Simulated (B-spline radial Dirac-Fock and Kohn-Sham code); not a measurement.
Calculated with a radial atomic solver, using independent-particle radiative and Coulomb Auger rates from relativistic LDA hole-state orbitals, with Dirac-Fock energies. Free neutral atoms.

Problem. Order these holes by fluorescence yield, smallest first.
A. Sr K (1s)
B. U M4 (3d3/2)
C. Cf L2 (2p1/2)
D. At M4 (3d3/2)
E. Ts M4 (3d3/2)

Solution. D (0.0351), B (0.0479), E (0.113), C (0.508), A (0.691).
